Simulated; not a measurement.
Reactions of C$_{3}$H$_{8}$BCl, SMILES `CBC(C)Cl`.

Computed with an electronic-structure code on PBE0-D4/def2-TZVP structures; ΔE is electronic, products minus reactants. CBS: MP2 limit from def2 TZ/QZ plus the TZ coupled-cluster correction, frozen cores. This one scheme is used for every species. Functionals use def2-TZVPP. B3LYP here is the variant with VWN-RPA as its local correlation; programs differ in this. For Br, Se outer-core shells are correlated without core-valence functions, which leaves a few kJ/mol of doubt a bond. Scalar relativity is left out up to krypton. Each species was taken in one conformer, which may not be the lowest. Close contacts that the SMILES don't draw, and that count in the energies: Cl···B 2.30 Å in `CBC(C)Cl`; Cl···B 2.13 Å in `BC(C)Cl`; Cl···B 2.39 Å in `CBC(F)Cl`; Br···B 2.46 Å in `CBC(Cl)Br`.

```csv
reaction,r2SCAN-D4 (kcal/mol),HF/CBS(def2) (kcal/mol),B3LYP-D4 (kcal/mol),PBE-D4 (kcal/mol),CCSD(T)/CBS(def2) (kcal/mol)
`CBC(C)Cl` + `C=COC` → `C=COCC` + `BC(C)Cl`,8.2,8.1,8.6,7.8,7.9
`CBC(C)Cl` + `N[SiH](O)F` → `CBO[SiH](N)F` + `CCCl`,-30.3,-38.9,-32.3,-28.6,-30.8
`CBC(C)Cl` + `CB[SiH2]CC` → `CB[SiH2]BC` + `CCC(C)Cl`,8.4,7.0,8.9,8.1,8.5
`CBC(C)Cl` + NH₃ → `CC(Cl)BN` + CH₄,-31.9,-35.4,-33.4,-31.3,-31.8
`CBC(C)Cl` + H–F → `CBC(F)Cl` + CH₄,5.9,4.9,6.2,6.7,11.1
`CBC(C)Cl` + `S[SiH2][SeH]` → `CS[SiH2][SeH]` + `BC(C)Cl`,13.1,14.9,13.0,11.8,13.0
`CBC(C)Cl` + HBr → `CBC(Cl)Br` + CH₄,1.4,4.9,1.2,0.6,2.1
`CBC(C)Cl` + H₂ → `CBCC` + HCl,-14.6,-23.5,-15.7,-13.5,-15.7
`CBC(C)Cl` + H–F → `CC(F)Cl` + `BC`,17.6,9.6,16.9,19.2,20.5
`CBC(C)Cl` + `O[SiH2][SiH3]` → `CBO[SiH2][SiH3]` + `CCCl`,-30.8,-38.2,-33.0,-29.2,-31.5
```

Largest T1 diagnostic: 0.013, for `CB[SiH2]BC`.

Wall times of runs on species here (2 to 16 atoms): PBE-D4/def2-TZVPP single point (26 runs), 0.1 to 5.5 s each on 2 to 4 threads, plus one NVIDIA H100 GPU for one of the runs; PBE0-D4/def2-TZVP vibrational analysis (19 runs), 0.15 s to 4.3 min each on 2 to 4 threads. They ran on various AMD EPYC, Arm Neoverse and Intel Xeon processors (where recorded). Some hosts and some GPUs were shared, and the program was a development build.
